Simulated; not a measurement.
Results of a calculation; reference values are marked as such.
The ytterbium ion Yb2+, configuration [Kr] 4d10 4f14 5s1 5p6 5f1 (not the ground configuration).

Code: a radial shooting solver on a logarithmic mesh with Libxc functionals. Model: scalar-relativistic Kohn-Sham, Wu-Cohen GGA, spin-unpolarised, spherical densities, finite nucleus; Fermi nuclear charge, rms radius 5.3108 fm.

Energy parts (eV):
part                      energy
total                 -382424.41
kinetic                416626.65
electron-nucleus      -939655.21
Hartree                148520.42
exchange-correlation    -7916.28

Orbitals (lengths in bohr, moments of r in powers of bohr; <r^-3> diverges for s and p1/2):
| orbital | occ. | eigenvalue (eV) | <r^-3> | <1/r> |
|---|---|---|---|---|
| 1s | 2 | -61247.57 | - | 80.60 |
| 2s | 2 | -10398.36 | - | 18.80 |
| 2p | 6 | -9170.365 | 15980 | 17.26 |
| 3s | 2 | -2362.721 | - | 6.944 |
| 3p | 6 | -1992.367 | 3485 | 6.465 |
| 3d | 10 | -1540.657 | 458.1 | 6.124 |
| 4s | 2 | -484.8734 | - | 2.933 |
| 4p | 6 | -363.3421 | 789.5 | 2.676 |
| 4d | 10 | -203.1924 | 87.24 | 2.364 |
| 5s | 1 | -79.9643 | - | 1.111 |
| 5p | 6 | -51.6164 | 102.3 | 0.9305 |
| 4f | 14 | -28.1842 | 12.53 | 1.757 |
| 5d | 0 | -19.9360 | 5.373 | 0.6123 |
| 6s | 0 | -19.3447 | - | 0.4243 |
| 5f | 1 | -6.2017 | 0.09889 | 0.2025 |

The highest occupied level is 5f at -6.202 eV. The configuration is held as typed, so some empty levels lie below it. Summed over all electrons, <r^2> = 70.05 bohr^2, which gives a Langevin (diamagnetic) susceptibility term of -55.5 x 10^-6 cm^3/mol. The electron density at the nucleus is 1.084e+06 e/bohr^3 (large components only). The density falls to 0.001 e/bohr^3 at r = 3.55 bohr.

The calculation behind this needed 0.2 s of wall time on one thread (processor not recorded).
